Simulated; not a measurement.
Reactions of `CC[O][InH][Cl]`.

Program: an electronic-structure code. Geometries: PBE0-D4/def2-TZVP. ΔE: electronic, gas phase. CCSD(T)/CBS adds triple-zeta CCSD(T) − MP2 to the extrapolated MP2 energy (def2 sets, frozen cores). This one scheme is used for every species. Double bonds are as drawn, so ΔE can hold a change between cis and trans. DFT in def2-TZVPP. Elements past krypton have def2 core potentials. For Ge, I, In outer-core shells are correlated without core-valence functions, which leaves a few kJ/mol of doubt a bond. Scalar relativity is left out up to krypton. Each species was taken in one conformer, which may not be the lowest.

```tsv
reaction	r2SCAN-D4 (kcal/mol)	CCSD/CBS(def2) (kcal/mol)	MP2/CBS(def2) (kcal/mol)	HF/CBS(def2) (kcal/mol)	CCSD(T)/CBS(def2) (kcal/mol)
`CC[O][InH][Cl]` + `N=C=O` → `O=C=[N][InH][Cl]` + `CCO`	-6.1	-8.4	-7.6	-13.6	-7.4
`CC[O][InH][Cl]` + HI → `[Cl][InH][I]` + `CCO`	-26.4	-27.7	-28.1	-32.6	-26.6
`CC[O][InH][Cl]` + `CC/C=[CH]/[AlH2]` → `CC[O][In]([CH3])[Cl]` + `C/C=[CH]/[AlH2]`	-8.1	-8.5	-10.0	-6.1	-8.8
`CC[O][InH][Cl]` → `[Cl][InH2]` + `CC=O`	27.5	28.7	32.3	17.7	29.6
`CC[O][InH][Cl]` + `N[SiH2]C=O` → `CN[SiH2]C=O` + `C[O][InH][Cl]`	13.6	13.4	14.3	11.4	13.6
`CC[O][InH][Cl]` + `[BH2][AlH][OH]` → `[BH2][AlH][O]C` + `C[O][InH][Cl]`	17.9	19.0	20.8	15.1	19.3
`CC[O][InH][Cl]` → `[OH][InH][Cl]` + `C=C`	17.5	14.4	16.2	9.7	14.8
`CC[O][InH][Cl]` + H₂O → `[OH][InH][Cl]` + `CCO`	-0.4	0.4	1.3	-2.5	1.0
`CC[O][InH][Cl]` + `Cl[SiH2][NH][GeH3]` → `CC[N]([GeH3])[SiH2]Cl` + `[OH][InH][Cl]`	-2.5	-3.3	-5.0	0.6	-3.7
`CC[O][InH][Cl]` + `SCc1ccccc1` → `CCSCc1ccccc1` + `[OH][InH][Cl]`	-10.6	-10.5	-13.8	-6.3	-11.2
```

Largest T1 diagnostic: 0.018, for `N=C=O`.

Wall-clock times of runs on species here (2 to 22 atoms): PBE0-D4/def2-TZVPP single point (23 runs), 0.2 to 6 s each on 2 to 5 threads, plus one NVIDIA H100 GPU for 4 of the runs; PBE0-D4/def2-TZVP vibrational analysis (19 runs), 0.8 s to 2.7 min each on 2 to 4 threads, plus one NVIDIA H100 GPU for 2 of the runs. They ran on various AMD EPYC, Arm Neoverse and Intel Xeon processors (where recorded). Some hosts and some GPUs were shared, and the program was a development build.
